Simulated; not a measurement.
Po70+, configuration [Ne] 3s2 3p2. All-electron calculation, scalar-relativistic Kohn-Sham, LB94 model potential, spin-polarised, spherical densities, finite nucleus; open shells are filled with parallel spins first (spin-orbit coupling, left out, can overturn this in heavy ions); Fermi nuclear charge, rms radius 5.5628 fm. Program: a radial shooting solver on a logarithmic mesh with Libxc functionals.

Normalised radial functions P(r) = r R(r), r in bohr:

r	2s up	3p down
0.0005973	0.6360	0.0072
0.0007413	0.7447	0.0102
0.00092	0.8686	0.0145
0.001133	1.0031	0.0204
0.001406	1.1584	0.0290
0.001745	1.3284	0.0411
0.002165	1.5099	0.0584
0.002688	1.6971	0.0827
0.003309	1.8735	0.1154
0.004107	2.0385	0.1624
0.005097	2.1640	0.2273
0.006326	2.2214	0.3156
0.007851	2.1747	0.4334
0.009666	1.9923	0.5804
0.012	1.6189	0.7715
0.01489	1.0248	1.0000
0.01848	0.2000	1.2536
0.02275	-0.7815	1.4943
0.02824	-1.9041	1.6891
0.03505	-2.9717	1.7497
0.04349	-3.7731	1.5782
0.05398	-4.1045	1.0858
0.06646	-3.8768	0.2806
0.08249	-3.1346	-0.8092
0.1024	-2.1215	-1.9090
0.1271	-1.1645	-2.6628
0.1577	-0.4971	-2.7836
0.1942	-0.1640	-2.2858
0.241	-0.0359	-1.4310
0.2991	-0.0049	-0.6579
0.3712	-0.0004	-0.2092
0.4606	0.0000	-0.0425

2s up: eigenvalue -22943 eV, 1 radial node at r = 0.0193 bohr, <r> = 0.0646 bohr, 90 % of the charge inside 0.100 bohr. 3p down (empty): eigenvalue -8577.3 eV, 1 radial node at r = 0.0705 bohr, <r> = 0.155 bohr, 90 % of the charge inside 0.231 bohr.

Run time: the run behind this took 0.08 s of wall time on one thread (processor not recorded).
